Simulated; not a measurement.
Q: Species: Rg I. Configuration: [Rn] 5f14 6d10 7s0.5 7p0.5 (fractional occupations, a model configuration). Calculated with a radial shooting solver on a logarithmic mesh with Libxc functionals: Dirac Kohn-Sham, LDA (Slater exchange, Perdew-Wang correlation), spin-unpolarised, spherical densities, point nucleus; open shells fill j = l - 1/2 first. Some entries of the table are withheld. Estimate them.

orbital,occ.,eigenvalue (hartree),<r> (bohr)
1s1/2,2,(1),0.009905
2s1/2,2,-1397.835,0.04072
2p1/2,2,-1353.419,(2)
2p3/2,4,-973.2598,(3)
3s1/2,2,-372.9532,0.1080
3p1/2,2,(4),0.1003
3p3/2,4,(5),0.1239
3d3/2,4,-233.9292,0.1056
3d5/2,6,-218.1608,0.1121
4s1/2,2,(6),0.2321
4p1/2,2,-96.47883,0.2283
4p3/2,4,-70.43548,0.2718
4d3/2,4,-57.05513,0.2632
4d5/2,6,-52.83632,0.2747
4f5/2,6,-35.24923,0.2541
4f7/2,8,-34.01298,0.2595
5s1/2,2,-26.98320,0.4601
5p1/2,2,-22.98335,0.4691
5p3/2,4,-15.55674,0.5554
5d3/2,4,-9.99627,0.5889
5d5/2,6,-8.94783,0.6150
6s1/2,2,-4.68193,0.9495
6p1/2,2,-3.28877,1.021
5f5/2,6,-2.43292,0.7238
5f7/2,8,-2.21866,0.7418
6p3/2,4,-1.80187,1.266
7s1/2,0.5,-0.34192,2.538
6d3/2,4,-0.33081,(7)
6d5/2,6,-0.22906,(8)
7p1/2,0.5,-0.10940,3.423
7p3/2,0,-0.03472,5.116

A: 
(1) 1s1/2 eigenvalue (hartree): -6909.747
(2) 2p1/2 <r> (bohr): 0.03182
(3) 2p3/2 <r> (bohr): 0.04509
(4) 3p1/2 eigenvalue (hartree): -353.3205
(5) 3p3/2 eigenvalue (hartree): -261.5592
(6) 4s1/2 eigenvalue (hartree): -105.6596
(7) 6d3/2 <r> (bohr): 1.753
(8) 6d5/2 <r> (bohr): 1.931

Cost: the run behind this took 0.33 s on one thread (processor not recorded).
